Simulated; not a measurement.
Polarisabilities and homonuclear dispersion coefficients (atomic units). Method: non-relativistic Kohn-Sham, exchange-only LDA, spin-unpolarised, spherical densities, point nucleus; computed with a radial shooting solver on a logarithmic mesh with Libxc functionals. Response by self-consistent Sternheimer equations with the Hartree and adiabatic exchange-only LDA kernel. "Uncoupled" leaves out the induced potential. Quadrupole and octupole values are given only where no p, d or f shell is open. The Sternheimer factor gamma scales a distant field gradient at the nucleus by 1 - gamma.

species  configuration  alpha1 (bohr^3)  alpha1, uncoupled  alpha2 (bohr^5)  alpha3 (bohr^7)     C6     C8  Sternheimer gamma  recommended alpha1
Cu       [Ar] 3d10 4s1            46.50              73.76            578.3            11250  309.9  17760              -3.02        46.5 +/- 0.5
Zn+      [Ar] 3d10 4s1            17.25              26.10            82.87            833.4  73.20   2041              -9.89                   -
Ga2+     [Ar] 3d10 4s1            9.311              13.59            27.60            175.8  28.85  524.8              -8.10                   -
Ge3+     [Ar] 3d10 4s1            5.857              8.333            12.31            55.92  14.17  189.1              -6.97                   -
As4+     [Ar] 3d10 4s1            4.017              5.610            6.445            22.30  7.909  82.48              -6.15                   -
Se5+     [Ar] 3d10 4s1            2.915              4.014            3.734            10.27  4.802  40.71              -5.51                   -
Br6+     [Ar] 3d10 4s1            2.202              2.998            2.323            5.231  3.097  21.93              -4.99                   -
Kr7+     [Ar] 3d10 4s1            1.714              2.313            1.523            2.871  2.090  12.61              -4.56                   -
Rb8+     [Ar] 3d10 4s1            1.367              1.829            1.040            1.669  1.462  7.636              -4.19                   -

Recommended values: Schwerdtfeger and Nagle, table of static dipole polarisabilities (2023 update), measured or computed.

Beside tabulated values, note that relativity, absent from the non-relativistic runs, is large for the heavy elements, and spin-unpolarised runs miss the spin-polarisation part of the exchange energy of open shells.

Time and hardware: 9 timed runs behind this needed 0.58 to 5.1 s of wall time each (median 0.6 s), on one thread (processor not recorded).
